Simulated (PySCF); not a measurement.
Identify the unknown among the candidates.

All candidates are C8H8O.

- Dipole: 2.77 D [PBE0/pcSseg-1]
- 1H NMR: chemical shifts (computed TMS as zero) by class: 9.72 (1 H), 7.74 (2 H), 7.63 (1 H), 7.61 (2 H), 3.55 (2 H) ppm [GIAO PBE0/pcSseg-1]
- NMR, other nuclei: isotropic shieldings of nuclei other than C and H, by class: -352 (1 O) ppm [GIAO PBE0/pcSseg-1]
- 13C NMR: chemical shifts (computed TMS as zero) by class: 201.7 (1 C), 136.9 (1 C), 135.5 (2 C), 135.2 (2 C), 133.0 (1 C), 57.1 (1 C) ppm [GIAO PBE0/pcSseg-1]
- Rotational structure: rotational constants A, B, C: 4.019, 1.002, 0.889 GHz [GFN2-xTB]

Electronic properties: PySCF, gas phase, density fitting. Levels stand in brackets. The structure is a single GFN2-xTB conformer in the gas phase; no vibrational or solvent corrections. NMR values are class means; diastereotopic atoms form classes of their own.

Task: Which candidate is it?
A. `O=CCc1ccccc1`
B. `Cc1cccc(C=O)c1`
C. `C=C/C(C=O)=C\C#CC`

Result: A. It is `O=CCc1ccccc1`. Numbering: `[O:1]=[CH:2][CH2:3][c:4]1[cH:5][cH:6][cH:7][cH:8][cH:9]1`. Its formula, C8H8O, gives 5 degrees of unsaturation: 1 ring and 4 π bonds in the structure found (Kekulé form). 8 carbons fall into 6 classes; from least to most shielded: aldehyde carbon [C2] (201.7 ppm), substituted aromatic carbon [C4] (136.9 ppm), aromatic CH carbon [C5/C9] (135.5 ppm, 2 C), aromatic CH carbon [C6/C8] (135.2 ppm, 2 C), aromatic CH carbon [C7] (133.0 ppm), sp3 carbon next to a carbonyl [C3] (57.1 ppm). Hydrogen classes from least to most shielded: 1 H on an aldehyde carbon, C2 (9.72 ppm), 2 H on the meta carbons, C6/C8 (7.74 ppm), 1 H on the para carbon, C7 (7.63 ppm), 2 H on the ortho carbons, C5/C9 (7.61 ppm), 2 H on an sp3 carbon next to a carbonyl, C3 (3.55 ppm). The other shieldings belong to: -352 ppm, aldehyde oxygen [O1]. The optimised geometry has point group C1 and is an asymmetric top.

The others, at the same levels:
- `C=C/C(C=O)=C\C#CC` fails: it has 8 carbon classes against 6; its computed 13C shifts are 192.2 (1 C), 144.9 (1 C), 141.0 (1 C), 130.4 (1 C), 123.3 (1 C), 120.7 (1 C), 85.6 (1 C), 7.1 (1 C) ppm, 1H shifts are 10.35 (1 H), 7.44 (1 H), 6.88 (1 H), 6.18 (1 H), 5.70 (1 H), 2.46 (3 H) ppm and rotational constant A is 2.713 GHz (against 4.019 GHz).
- `Cc1cccc(C=O)c1` fails: it has 8 carbon classes against 6; its computed 13C shifts are 196.1 (1 C), 144.2 (1 C), 141.0 (1 C), 140.8 (1 C), 140.1 (1 C), 134.6 (1 C), 131.3 (1 C), 24.0 (1 C) ppm, 1H shifts are 10.18 (1 H), 8.37 (1 H), 7.78 (1 H), 7.74 (1 H), 7.70 (1 H), 2.63 (3 H) ppm and rotational constant A is 3.634 GHz (against 4.019 GHz).

Each candidate is one conformer, not necessarily the lowest. The conformers computed, where there is a choice (atom-mapped SMILES and torsion angles):
- `[O:1]=[CH:2][CH2:3][c:4]1[cH:5][cH:6][cH:7][cH:8][cH:9]1`: O1–C2–C3–C4 -122°, C2–C3–C4–C5 -85°
- `[CH2:1]=[CH:2]/[C:3]([CH:4]=[O:5])=[CH:6]\[C:7]#[C:8][CH3:9]`: C1–C2–C3–C4 -14°, C2–C3–C4–O5 176°
- `[CH3:1][c:2]1[cH:3][cH:4][cH:5][c:6]([CH:7]=[O:8])[cH:9]1`: C5–C6–C7–O8 0°

Cost: 4 timed runs behind this (inputs of 17 atoms) took 24 s to 3.8 min of wall time each, on one thread of Intel Xeon at 2.5 GHz (where recorded). Some hosts were shared with other jobs.
